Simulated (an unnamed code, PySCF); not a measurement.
In(H)2(OH)(MeCN) (C2H6InNO), SMILES CC#N.[OH][InH2] (of its parts, which are bonded in the computed structure), neutral, multiplicity 1. Atoms are numbered in the order given.

```xyz
11

In    -0.9562     0.1571     0.0875
H     -1.4955    -0.8721     1.3569
H     -1.6371     0.7197    -1.3981
O      0.6220     1.3127     0.7488
H      0.7385     2.0945     0.1917
C      2.9932    -0.6047     0.1523
C      1.7983    -1.1745    -0.4396
N      0.7703    -1.5205    -0.8521
H      2.6265     0.3208     0.6386
H      3.7420    -0.3686    -0.6174
H      3.4271    -1.2862     0.8980
```
Charge 0, spin multiplicity 1.

Coordinates come from a B3LYP-D3(BJ)/def2-SVP optimisation. The structure was generated by enumeration; whether it is a known compound was not checked. The def2 effective core potentials stand for the cores of In; spin–orbit coupling is left out.

Two levels are set side by side: PBE-D3(BJ)/def2-SVP (unnamed code) and B3LYP-D3(BJ)/def2-SVP (unnamed code). Each level has its own optimised geometry; the coordinates shown are those of the second. Frequencies come from the Hessian of PySCF at each geometry. Differences are taken from unrounded values.

```csv
quantity,B3LYP-D3(BJ),PBE-D3(BJ),PBE-D3(BJ) minus B3LYP-D3(BJ)
mean bond length (Å),1.378,1.387,0.009
bond In1–O4 (Å),2.065,2.085,0.020
bond C6–C7 (Å),1.450,1.446,-0.004
bond C7–N8 (Å),1.160,1.174,0.014
bond In1–H2 (Å),1.721,1.726,0.005
bond In1–H3 (Å),1.728,1.734,0.006
bond O4–H5 (Å),0.967,0.976,0.009
bond C6–H9 (Å),1.108,1.125,0.017
bond C6–H10 (Å),1.100,1.107,0.007
bond C6–H11 (Å),1.100,1.107,0.007
highest harmonic wavenumber (cm⁻¹),3823,3710,-113
mean harmonic wavenumber (cm⁻¹),1159,1127,-32
zero-point energy (kcal/mol),44.75,43.52,-1.23
```

GGA bonds tend to be longer and softer than those of functionals with exact exchange. Differences between two approximate levels are no errors against the true value.
